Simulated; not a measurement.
Results of a calculation; reference values are marked as such.
Species: Pa3+. Configuration: [Rn] 5f1 7d1 (not the ground configuration). Code: a radial shooting solver on a logarithmic mesh with Libxc functionals. Model: scalar-relativistic Kohn-Sham, PBEsol, spin-polarised, spherical densities, finite nucleus; open shells are filled with parallel spins first (spin-orbit coupling, left out, can overturn this in heavy ions); Fermi nuclear charge, rms radius 5.6995 fm. Some entries of the table are withheld. Estimate them.

orbital  occ.  eigenvalue (eV)  <r^2> (bohr^2)
1s down     1        -112884.1       0.0002703
1s up       1        -112884.1       0.0002703
2s up       1        -21047.54        0.004043
2s down     1        -21047.53        0.004043
2p up       3        -17571.20        0.003592
2p down     3        -17571.19        0.003592
3s up       1        -5318.123         0.02589
3s down     1        -5318.032         0.02589
3p up       3        -4349.767         0.02764
3p down     3        -4349.672         0.02763
3d up       5        -3491.879         0.02299
3d down     5        -3491.804         0.02299
4s up       1        -1368.601          0.1199
4s down     1        -1368.534          0.1199
4p up       3        -1051.894          0.1396
4p down     3        -1051.836          0.1396
4d up       5        -727.3026          0.1527
4d down     5        -727.2390          0.1527
4f up       7        -381.4278          0.1538
4f down     7        -381.3328          0.1538
5s up       1        -326.5466          0.5195
5s down     1        -326.2213          0.5190
5p up       3        -229.1404          0.6602
5p down     3        -228.7078          0.6593
5d up       5        -125.1161          0.9259
5d down     5        -124.5578          0.9243
6s up       1              (1)           2.433
6s down     1              (2)           2.439
6p up       3              (3)           3.481
6p down     3              (4)           3.505
5f up       1              (5)           2.292
5f down     0              (6)           2.316
7d up       1         -12.7260           30.26

Answer. 
(1) 6s up eigenvalue (eV): -75.8765
(2) 6s down eigenvalue (eV): -75.2111
(3) 6p up eigenvalue (eV): -51.2354
(4) 6p down eigenvalue (eV): -50.6737
(5) 5f up eigenvalue (eV): -32.4994
(6) 5f down eigenvalue (eV): -31.8638

Run time: the run behind this needed 0.37 s (wall time) on one thread (processor not recorded).
